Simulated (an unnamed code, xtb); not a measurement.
Species: GaCl₂, net charge 1, singlet state. SMILES: [Cl][Ga+][Cl]

Atoms: Ga1, Cl2, Cl3. Bonds: Ga1-Cl2, Ga1-Cl3.

Optimised bond lengths (Å) and angles (degrees) at several levels: GFN1-xTB with xtb; GFN2-xTB with xtb; SVWN5/def2-TZVP with the unnamed code; PBE/def2-TZVP with the unnamed code; r2SCAN/def2-TZVP with the unnamed code.

```tsv
coordinate	GFN1-xTB	GFN2-xTB	SVWN5/def2-TZVP	PBE/def2-TZVP	r2SCAN/def2-TZVP
Ga1-Cl2	2.050	2.070	?	2.040	2.021
Cl2-Ga1-Cl3	180.0	180.0	180.0	180.0	180.0
```

Q: One entry is withheld; supply it.

A: 
- Ga1-Cl2, SVWN5/def2-TZVP: 2.009
